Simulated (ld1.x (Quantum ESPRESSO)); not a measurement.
Logarithmic derivatives: astatine (At), ultrasoft

```
Element                 : At
Generator               : ld1.x (Quantum ESPRESSO) 7.5
Type                    : ultrasoft
Functional              : PBE
Relativity              : scalar-relativistic
Frozen core             : [Xe] 4f14
Valence charge          : 17
Reference configuration : 5d10 6s2 6p5
Partial waves           : 6s (bound): rcut 1.20, rcutus 1.70 bohr; 6s channel at -1.1 Ry: rcut 1.20, rcutus 1.70 bohr; 6p (bound): rcut 1.40, rcutus 1.95 bohr; 6p channel at 3.45 Ry: rcut 1.40, rcutus 1.95 bohr; 5d (bound): rcut 0.90, rcutus 1.20 bohr; 5d channel at -0.45 Ry: rcut 0.90, rcutus 1.20 bohr
Local potential         : all-electron potential smoothed inside 1.20 bohr (lloc = -1)
Core correction         : Bessel-smoothed model core inside 0.80 bohr
Augmentation charge     : PSQ, inside the norm-conserving radii
```

The phase is arctan(r·u′/u) with u = r·R(r), unwrapped; energies in Ry, scanned from -5 to 5 Ry. A pole is an energy at which the radial function vanishes at the test radius. The pseudo phase is shifted by a multiple of π to meet the all-electron one at the reference energy, and phase errors are pseudo minus all-electron; the curves can meet again beyond the range given. Levels narrower than the energy grid can be missing from the lists of poles.

**Question.** For each channel, where are the poles, and over which energies does the pseudopotential scatter like the atom?

**Answer.**

| channel | radius (bohr) | reference energy (Ry) | poles, all-electron | poles, pseudo | unbroken range about the reference energy with phases within 0.05 rad | phase error 1 Ry above the reference energy (rad) |
| --- | --- | --- | --- | --- | --- | --- |
| s | 2.15 | -1.42 | 1.01 | 0.99, 4.90 | below 3.6 | -0.000 |
| p | 2.15 | -0.49 | 3.61 | 3.61 | the whole range | -0.000 |
| d | 2.15 | -2.91 | -2.65 | -2.65 | the whole range | +0.000 |

Note: ghost states, extra bound levels that the all-electron valence spectrum of the same l lacks: s at -344.0 eV, p at -111.4 eV. A true bound ghost makes a file unfit for plane-wave use.

Phases in the s channel:

```
E (Ry)  all-electron  pseudo
 -5.00         1.278   1.278
 -4.48         1.242   1.242
 -3.96         1.190   1.190
 -3.44         1.107   1.107
 -2.92         0.958   0.958
 -2.40         0.627   0.627
 -1.88        -0.152  -0.152
 -1.36        -0.925  -0.925
 -0.84        -1.253  -1.253
 -0.32        -1.403  -1.404
  0.20        -1.489  -1.490
  0.72        -1.546  -1.547
  1.24        -1.589  -1.591
  1.76        -1.624  -1.627
  2.28        -1.655  -1.662
  2.80        -1.686  -1.699
  3.32        -1.717  -1.746
  3.84        -1.752  -1.837
  4.36        -1.795  -2.603
  4.88        -1.849  -4.704
```

Cost: the run behind this needed 3.7 s on one thread (processor not recorded).
